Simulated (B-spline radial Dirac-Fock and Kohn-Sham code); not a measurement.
## Lr: L2-M23M23 lines in intermediate coupling

System: the free lawrencium atom in the configuration [Rn] 5f14 7s1 7p2 (an excited configuration).

Input of the calculation (task.json; shells as n, l, electrons):

```json
{"items": [{
  "Z": 103,
  "q": 0,
  "cfg": [[1, 0, 2], [2, 0, 2], [2, 1, 6], [3, 0, 2], [3, 1, 6], [3, 2, 10], [4, 0, 2], [4, 1, 6], [4, 2, 10], [4, 3, 14], [5, 0, 2], [5, 1, 6], [5, 2, 10], [5, 3, 14], [6, 0, 2], [6, 1, 6], [7, 0, 1], [7, 1, 2]],
  "A": 266,
  "rrms": 5.9465,
  "do": ["binding", "quiet", "double"]
}]}
```

Command: `python xray_run.py task.json out`

Model: relaxed Dirac-Fock hole states (ΔSCF) with Breit and QED corrections and a finite nucleus. Program: a B-spline atomic structure program. The two-hole levels come from diagonalising the Coulomb interaction among the jj configurations; intensities are independent-particle Coulomb rates. Kinetic energies are from the vacuum level. No correlation. Open outer shells are spectators and are not coupled to the holes.

```
kinetic energy (eV)  J  leading jj holes (weight)  leading LS term (weight)
            14005.2  0                M2M2 (1.00)                ³P0 (0.66)
            15635.8  2                M2M3 (1.00)                ¹D2 (0.67)
            15649.6  1                M2M3 (1.00)                ³P1 (1.00)
            17235.1  0                M3M3 (1.00)                ¹S0 (0.66)
            17263.4  2                M3M3 (1.00)                ³P2 (0.67)
```

The intensity is shared as follows: 15635.8 eV 46.3 %, 14005.2 eV 31.4 %, 15649.6 eV 21.5 %, 17235.1 eV 0.4 %, 17263.4 eV 0.4 %.

The strongest line, by its leading LS label ¹D2, lies at 15635.8 eV. The mean weight of the leading component is 1.00 in jj and 0.73 in LS coupling, so jj labels describe these levels better.
